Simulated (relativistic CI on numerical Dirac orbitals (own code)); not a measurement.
## Line list: Electric-dipole lines, Es90+

Method of calculation: Dirac-Coulomb-Breit CI, KLI orbitals optimised for each configuration, model QED, unscaled Slater integrals (own radial code, finite nucleus).

Configuration list (outside the closed core 1s2): 2s2.2p5, 2s.2p6, 2s2.2p4.3s, 2s2.2p4.3p, 2s2.2p4.3d, 2p6.3s, 2p6.3p, 2p6.3d, 2s.2p5.3s, 2s.2p5.3p, 2s.2p5.3d, 2s2.2p4.4s, 2s2.2p4.4p, 2s2.2p4.4d, 2s2.2p4.4f, 2s2.2p3.3s2. Levels of other configurations are missing.

```tsv
λ vac (Å)	Lower	Upper	A (s⁻¹)	gf	Branching (%)
0.5447	2s2.2p5 2P°_3/2 [1]	2s2.2p4.3d 2D_3/2 [65]	5.95e+15	1.06e+00	96.5
0.5449	2s2.2p5 2P°_3/2 [1]	2s2.2p4.3d 2F_5/2 [64]	4.25e+15	1.13e+00	99.4
0.5452	2s.2p6 2S_1/2 [3]	2s.2p5.3d 2P°_3/2 [185]	5.79e+15	1.03e+00	91.3
0.7098	2s2.2p5 2P°_3/2 [1]	2s2.2p4.3d 2D_5/2 [25]	3.19e+15	1.44e+00	100.0
0.7099	2s2.2p5 2P°_1/2 [2]	2s2.2p4.3d 2P_1/2 [96]	9.91e+15	1.50e+00	99.7
0.7101	2s2.2p5 2P°_1/2 [2]	2s2.2p4.3d 2D_3/2 [95]	9.63e+15	2.91e+00	99.7
0.7104	2s.2p6 2S_1/2 [3]	2s.2p5.3d 2P°_3/2 [119]	6.95e+15	2.10e+00	92.7
0.7122	2s2.2p5 2P°_3/2 [1]	2s2.2p4.3d 2P_3/2 [24]	6.76e+15	2.06e+00	100.0
0.7123	2s2.2p5 2P°_3/2 [1]	2s2.2p4.3d 2D_5/2 [23]	6.00e+15	2.74e+00	100.0
0.7144	2s.2p6 2S_1/2 [3]	2s.2p5.3d 2P°_1/2 [116]	9.68e+15	1.48e+00	96.9
2.0234	2s2.2p4.3p 4D°_7/2 [10]	2s2.2p4.4d 4F_9/2 [73]	4.74e+14	2.91e+00	99.0
2.0237	2s2.2p4.3p 2D°_5/2 [11]	2s2.2p4.4d 2F_7/2 [72]	3.65e+14	1.79e+00	76.9
2.0809	2s2.2p4.3d 2F_7/2 [15]	2s2.2p4.4f 2G°_9/2 [77]	9.48e+14	6.15e+00	92.9
2.0815	2s2.2p4.3d 2D_3/2 [19]	2s2.2p4.4f 2F°_5/2 [90]	8.97e+14	3.49e+00	89.5
2.0818	2s2.2p4.3d 4D_5/2 [17]	2s2.2p4.4f 2G°_7/2 [78]	7.09e+14	3.69e+00	71.0
2.1799	2s2.2p4.3d 4F_9/2 [20]	2s2.2p4.4f 4G°_11/2 [83]	9.60e+14	8.21e+00	99.5
2.1800	2s2.2p4.3d 2F_7/2 [21]	2s2.2p4.4f 2G°_9/2 [84]	8.30e+14	5.91e+00	87.4
2.1866	2s2.2p4.3d 2D_5/2 [25]	2s2.2p4.4f 2F°_7/2 [97]	9.29e+14	5.33e+00	96.3
2.2002	2s2.2p4.3d 2D_5/2 [23]	2s2.2p4.4f 2F°_7/2 [85]	7.09e+14	4.12e+00	72.5
6.7279	2s2.2p4.3s 4P_5/2 [4]	2s2.2p4.3p 4D°_7/2 [10]	3.33e+13	1.81e+00	91.7
```

Terms are leading LS components. Brackets give the number of a level in order of energy, since labels repeat. The list gives strong lines, with weight on those to low levels, without lines whose two gauges differ by over a factor of 2.5, among the lowest 192 of 205 levels, so that lines to higher ones, which can be the strongest, are missing. Levels whose partners in the same complex of configurations lie outside the list can be far off, and so can their lines. Rates are taken at the computed energies, electric ones in the length gauge.

At this charge energies of transitions that change n are usually good to better than 1 %, and those within a shell (Δn = 0) to a few per cent.

LS names give the leading component of a level, which can be under half, so a name can repeat, a term be missing and a line seem to break the LS rules.

Timing: the run behind this took 0.61 s on one thread (processor not recorded).
